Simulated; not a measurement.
Consider the hydrogenolysis of a Zn–N bond: `O/C=[N]/[ZnH]` + H₂ → `[ZnH2]` + `N=CO`.

Gas-phase electronic energies from the program, PBE0-D4/def2-TZVP geometries. CBS: MP2 limit from def2 TZ/QZ plus the TZ coupled-cluster correction, frozen cores. This one scheme is used for every species. Functionals use def2-TZVPP. Scalar relativity is left out up to krypton. One conformer a species, not always the lowest.

```csv
species,BHLYP energy (Eh)
`O/C=[N]/[ZnH]`,-1949.20157
H₂,-1.17003
`[ZnH2]`,-1780.51828
`N=CO`,-169.85378
```

(1) Work out ΔE.

Largest T1 diagnostic among the species: 0.017.

## Answers

(1) ΔE = (-1780.51828) + (-169.85378) − (-1949.20157) − (-1.17003) = -0.00046 Eh = -1.2 kJ/mol. CCSD(T)/CBS gives +14.2 kJ/mol.

The D4 term adds +4.9 kJ/mol with B3LYP and +2.7 kJ/mol with PBE0; it sums over pairs of atoms, weighted by their polarisabilities, and B3LYP, whose exchange is more repulsive, gets the larger term. From PBE to PBE0 (25 % exact exchange), in def2-TZVPP and without D4, ΔE moves by −6.3 kJ/mol.

B3LYP here is the variant with VWN-RPA as its local correlation; programs differ in this.

Wall-clock times of runs on species here (2 to 7 atoms): PBE0-D4/def2-TZVPP single point (4 runs), 0.05 to 2 s each; PBE0-D4/def2-TZVP vibrational analysis (4 runs), 0.15 to 69 s each. They ran on 2 threads of Arm Neoverse V2 or Intel Xeon 6975P-C (where recorded). Some hosts were shared with other jobs. The program was a development build.
